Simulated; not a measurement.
Results of a calculation; reference values are marked as such.
All-electron atom: the gallium ion Ga25+ in [He] 2s2 2p2 (the NIST ground configuration).

Level of theory: Dirac Kohn-Sham, BLYP, spin-unpolarised, spherical densities, finite nucleus; open shells fill j = l - 1/2 first; Fermi nuclear charge, rms radius 3.9973 fm (a radial shooting solver on a logarithmic mesh with Libxc functionals).

Energy parts (hartree):
part                       energy
total                 -1361.43493
kinetic                1398.90097
electron-nucleus      -2857.57288
Hartree                 130.44272
exchange-correlation    -33.20573

Orbitals (lengths in bohr, moments of r in powers of bohr; r(90%) holds 90 % of the orbital's charge):
orbital  occ.  eigenvalue (hartree)       <r^4>  r(90%)     <r^2>
1s1/2       2             -434.0811  0.00002539  0.0864  0.003150
2s1/2       2             -94.73760    0.003989   0.313   0.04885
2p1/2       2             -91.31499    0.002571   0.281   0.03654
2p3/2       0             -90.10308    0.002715   0.285   0.03769

The highest occupied level is 2p1/2 at -2484.8 eV. Summed over all electrons, <r^2> = 0.1771 bohr^2, which gives a Langevin (diamagnetic) susceptibility term of -0.14 x 10^-6 cm^3/mol.

Cost: the calculation behind this took 0.03 s of wall time on one thread (processor not recorded).
